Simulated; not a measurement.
`C[CH2][AlH][CH3]` + `[CH3]`• → `C[CH2][Al][CH3]`• + CH₄  (hydrogen abstraction from the Al–H bond)

Program: an electronic-structure code. Geometries: PBE0-D4/def2-TZVP. ΔE: electronic, gas phase. CCSD(T)/CBS is the MP2 limit (def2-TZVPP, def2-QZVPP) plus CCSD(T) − MP2 in def2-TZVPP, frozen cores. This one scheme is used for every species. DFT in def2-TZVPP. HSE06 is defined as in plane-wave codes. Open shells (•) are unrestricted, without spin–orbit coupling. One conformer a species, not always the lowest.

CCSD(T)/CBS gives -23.5 kcal/mol.

Problem. Another level gave -23.2 kcal/mol. Which?
A. BLYP/def2-TZVPP
B. HF/def2-TZVPP
C. HSE06-D4/def2-TZVPP
D. ωB97X-V/def2-TZVPP

Solution. D. ωB97X-V -23.2, BLYP -24.9, HSE06-D4 -26.3, HF/def2-TZVPP -16.3 kcal/mol.

Largest T1 diagnostic among the species: 0.012.

From r2SCAN to r2SCAN0 (25 % exact exchange), in def2-TZVPP and without D4, ΔE moves by +0.7 kcal/mol. In def2-TZVPP, CCSD(T) changes the Hartree–Fock value by −7.2 kcal/mol (the triples alone add −1.1 kcal/mol) and MP2 changes it by −9.5 kcal/mol.

CCSD(T)/CBS has its own doubt, a few kJ/mol and more with outer-core shells, so smaller differences from it don't rank the levels.

Wall-clock times of runs on species here (4 to 13 atoms): HSE06-D4/def2-TZVPP single point, 0.45 s on 2 threads; PBE0-D4/def2-TZVP vibrational analysis (4 runs), 1.7 s to 2 min each on 2 to 4 threads. They ran on AMD EPYC 9R45 or Intel Xeon at 2.8 GHz (where recorded). Some hosts were shared, and the program was a development build.
